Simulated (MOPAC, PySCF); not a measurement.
C3H9IrO, neutral singlet in the gas phase. The multiplicity was assumed; other spin states weren't computed. In the def2 sets core potentials replace the inner electrons of Ir.

Z-matrix (Å, degrees):
```
Ir
O 1 1.7290
C 1 2.0396 2 117.15
H 3 1.1104 1 110.86 2 -61.74
H 3 1.1104 4 110.67 1 -123.48
H 3 1.1136 4 108.60 5 -119.11
C 1 2.0396 2 117.18 3 120.09
H 7 1.1104 1 110.88 2 -61.79
H 7 1.1105 8 110.68 1 -123.49
H 7 1.1137 8 108.63 9 -119.12
C 1 2.0397 2 117.22 3 -119.98
H 11 1.1104 1 110.86 2 -61.79
H 11 1.1104 12 110.67 1 -123.48
H 11 1.1136 12 108.62 13 -119.11
```
Charge 0, multiplicity 1.

All levels are single points at this geometry (PBE-D3(BJ)/def2-SVP); Pople sets use spherical d functions. Orbital energies aren't observables, and empty levels follow the basis.

```
level                                  HOMO (eV)  LUMO (eV)  gap (eV)  dipole (D)  vertical IE, Delta-SCF (eV)
-------------------------------------  ---------  ---------  --------  ----------  ---------------------------
B3LYP-D3(BJ)/def2-TZVP in PySCF            -6.37      -2.40      3.97        3.35                         8.37
PBE-D3(BJ)/def2-TZVP in PySCF              -5.14      -3.08      2.06        3.07                            –
TPSSh-D3(BJ)/def2-TZVP in PySCF            -5.79      -2.62      3.16        3.23                            –
B3LYP/6-31G* (LANL2DZ on Ir) in PySCF      -6.26      -2.40      3.85        3.33                         8.37
HF/6-31G* (LANL2DZ on Ir) in PySCF        -10.29       1.34     11.64        3.98                         7.33
PM7 in MOPAC                               -7.91       0.80      8.71        5.30                            –
```
